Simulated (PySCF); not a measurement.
Run record: geometry optimisation, Tc(CO)3(PF3)2, `[O+]#[C-]->[Tc](<-[C-]#[O+])(<-[C-]#[O+])(<-[P](F)(F)F)<-[P](F)(F)F` [radical].

Computed with PBE0-D3(BJ)/def2-SVP geometry optimisation, gas phase, def2 core potentials past Kr (PySCF 2.14.0). Start geometry: GFN2-xTB. The command runs a driver script over a list of jobs; the input below is this job's line of settings and its coordinates in Å.

Command:
```bash
OMP_NUM_THREADS=1 python probes_run.py task.json out
```

Input:
```
{"job": {"xc": "PBE0", "basis": "def2-SVP", "d3": "d3bj", "grid": 1, "maxiter": 40, "shake": 0.03, "kind": "geom"}, "charge": 0, "multiplicity": 2}
Tc     0.060510    -0.078520     0.188490
C     -0.035680    -0.023090     2.115780
O     -0.090510    -0.018260     3.241710
P      2.313300    -0.043250    -0.510150
F      3.299330     0.861970     0.150560
F      2.715660     0.337930    -1.982880
F      3.132670    -1.368200    -0.425120
C      0.115880     1.959470     0.058370
O      0.103410     3.098360     0.022820
P     -2.215070     0.046160    -0.502250
F     -3.338210    -0.899190     0.141650
F     -2.681040    -0.289320    -2.003160
F     -3.183370     1.394930    -0.476680
C     -0.116460    -1.937900     0.079580
O     -0.113190    -3.117210    -0.054710
```

Q: Estimate the output.

A: 
```
step   0  E = -1700.71409418  max force = 0.115124
step   1  E = -1700.74373289  max force = 0.034983
step   2  E = -1700.75078976  max force = 0.014235
step   3  E = -1700.75182350  max force = 0.004228
step   4  E = -1700.75233975  max force = 0.002441
step   5  E = -1700.75275983  max force = 0.003156
step   6  E = -1700.75289087  max force = 0.002681
step   7  E = -1700.75307176  max force = 0.001089
step   8  E = -1700.75321989  max force = 0.001794
step   9  E = -1700.75333444  max force = 0.002251
step  10  E = -1700.75337507  max force = 0.001315
step  11  E = -1700.75339550  max force = 0.000471
step  12  E = -1700.75339792  max force = 0.000616
step  13  E = -1700.75338869  max force = 0.000708
step  14  E = -1700.75337493  max force = 0.000548
step  15  E = -1700.75338420  max force = 0.000445
step  16  E = -1700.75338372  max force = 0.000218
step  17  E = -1700.75338174  max force = 0.000286
optimisation converged
```

Energies in Eh; «max force» is the largest Cartesian gradient component in Eh/bohr.

Q: At which steps does the energy rise by more than 1e-5 Eh?

A: At step 14 (+0.01 mEh).

Summary of the converged run: final energy -1700.75338 Eh after 17 steps; dipole 0.46 D.

Q: How long does this job take on one thread, Arm Neoverse V1 (aarch64), no GPU, shared host with 32 logical CPUs at a one-minute load of 16? And the peak memory of the process?

A: About 34 min, with 1.8 GiB resident at the peak, the Python interpreter and its libraries included.
Labels such as C1 count atoms from 1, the log's own numbers from 0.
